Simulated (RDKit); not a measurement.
Input for RDKit: UFF on BrGeH2N (SMILES [NH2][Ge][Br]), a point of a torsion scan.

```python
from rdkit import Chem
from rdkit.Chem import AllChem, rdDetermineBonds

blocks = [
'''5

N    -0.72267501   -0.04750687    0.03920075
Ge    0.86771855   -0.73003197   -0.52027649
Br    0.15148900   -2.97876987   -0.66872306
H    -1.01131298    0.89547971   -0.17267265
H    -1.54572107   -0.58724808    0.27544527
''',
]
mol = None
for b in blocks:
    f = Chem.MolFromXYZBlock(b)
    rdDetermineBonds.DetermineBonds(f, charge=0)
    mol = f if mol is None else Chem.CombineMols(mol, f)
Chem.SanitizeMol(mol)
print(Chem.MolToSmiles(Chem.RemoveHs(mol)))
ff = AllChem.UFFGetMoleculeForceField(mol, vdwThresh=100.0, ignoreInterfragInteractions=False)
e = ff.CalcEnergy()
print(f'UFF energy {e:.6f} kcal/mol')
```

The log:

```
UFFTYPER: Unrecognized atom type: Ge2 (1)
[NH2+]=[Ge-][Br]
UFF energy 2.484250 kcal/mol
```

The run finished, but RDKit assigned the bonds as the zwitterion `[NH2+]=[Ge-][Br]`, and UFF has no parameters for that germanium atom type (Ge2), so the energy can't be trusted.

Cost: about 0.010 core-seconds (a rough figure).
